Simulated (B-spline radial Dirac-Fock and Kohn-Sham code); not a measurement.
## How the binding energies of Am¹⁹⁺ add up

System: americium as Am¹⁹⁺ in the configuration [Xe] 4f14 5d8; nuclear rms radius 5.9048 fm (A = 243).

Level of theory: Dirac-Fock (average of configuration) total-energy differences with a finite nucleus, the Breit interaction including its frequency dependence, and self-energy and vacuum-polarisation corrections; a radial atomic solver. Correlation and solid-state effects are left out. Energies are counted from the vacuum level. Not every subshell is listed.

All terms are in eV, carry their sign (relaxation lowers the binding energy) and add up to the binding energy; ⟨r⟩ is the mean radius of the orbital in the initial state.

```csv
subshell,−ε (Koopmans),relaxation,Breit,QED,binding energy,⟨r⟩ (bohr)
K,126310.9,-98.12,-537.09,-287.49,125388.2,0.013
L1,24401.9,-55.08,-67.87,-48.58,24230.4,0.054
L2,23545.9,-61.13,-112.33,-4.57,23367.9,0.043
L3,19046.6,-54.41,-58.50,-6.52,18927.2,0.054
M1,6607.9,-27.67,-13.70,-11.42,6555.2,0.140
M2,6218.4,-29.32,-23.01,-1.43,6164.7,0.131
M3,5162.2,-25.71,-11.21,-1.78,5123.5,0.150
N1,2050.7,-9.34,-3.30,-3.08,2035.0,0.303
N2,1872.1,-9.53,-5.60,-0.32,1856.6,0.301
N3,1587.6,-7.83,-2.39,-0.43,1577.0,0.337
N6,877.1,-8.60,-0.19,0.21,868.5,0.328
N7,863.2,-8.34,0.19,0.16,855.3,0.333
O1,761.6,-1.61,-0.87,-0.83,758.3,0.618
O2,685.8,-1.55,-1.41,-0.07,682.8,0.635
O3,610.9,-1.17,-0.57,-0.10,609.0,0.699
"O4,5",487.9,-0.96,-0.25,0.04,486.8,0.767
```

For the deepest level, K (1s), the Breit terms make up -0.428 % of the binding energy, QED -0.229 % and orbital relaxation -0.078 %.

Going to the tabulated ground configuration of the next ion removes an electron from O4,5 (5d), computed at 486.8 eV. NIST lists 481 ± 4 eV as the ionisation energy of this species (theoretical), -5.76 eV from the computed value. Where a p, d or f shell is open in either ion the computed value averages over both j values and all terms, while the table refers to the lowest levels; that difference holds spin-orbit splitting (largest in heavy or highly charged ions), term energies where several electrons share open shells, and correlation, and it can reach 10 % or more.
